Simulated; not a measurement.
Ideal-gas functions of `C=C(F)C(F)(F)F` at 400 K and 1 bar, from a frequency run at PBE0-D4/def2-TZVP.

Molar mass 114.04 g/mol, point group Cs (symmetry number 1), electronic degeneracy 1, moments of inertia 135.355, 203.818, 251.15 u Å². Harmonic wavenumbers (cm⁻¹, unscaled): 66, 236, 237, 368, 421, 503, 579, 621, 692, 760, 806, 925, 966, 1178, 1196, 1233, 1390, 1419, 1776, 3200, 3303.

Use S(trans) = R[1.5 ln M + 2.5 ln T − 1.1517]; rotational temperatures θ = 24.2544 K / I; S(rot) = R[ln(√π/σ · √(T³/θAθBθC)) + 1.5]; for each mode x = 1.438777 ν̃/T, S = R[x/(eˣ − 1) − ln(1 − e⁻ˣ)] and H = RT x/(eˣ − 1); 1 cm⁻¹ = 0.0119627 kJ/mol; R = 8.31446 J/(mol·K).

By hand: the entropy, in J/(mol·K).

Translation 174.0. Rotation: θ = 0.1792, 0.119, 0.0966 K, giving 117.7. Vibration, mode by mode: 20.29, 9.92, 9.89, 6.56, 5.62, 4.43, 3.57, 3.17, 2.59, 2.14, 1.88, 1.33, 1.18, 0.64, 0.60, 0.54, 0.34, 0.31, 0.10, 0.00, 0.00, in all 75.1. Electronic 0.0. Sum 366.8 J/(mol·K).

By hand: H − E and G − E in kJ/mol, counted from the electronic energy.

Zero-point energy ½ × 21875 × 0.0119627 = 130.8; thermal vibration 16.8; translation, rotation and pV give 4 RT = 13.3. H − E = 160.9 kJ/mol, and G − E = 160.9 − 400 × 366.8/1000 = 14.2 kJ/mol.

Vibration gives 20 % of the entropy, 20.3 J/(mol·K) of it from the mode under 150 cm⁻¹: soft modes count most, and the harmonic formula is weakest for them.

Wall-clock times of runs on this molecule (9 atoms): PBE0-D4/def2-TZVP relaxation, 22 s; PBE0-D4/def2-TZVP vibrational analysis, 1.9 min. They ran on 4 threads (processor not recorded). The program was a development build.
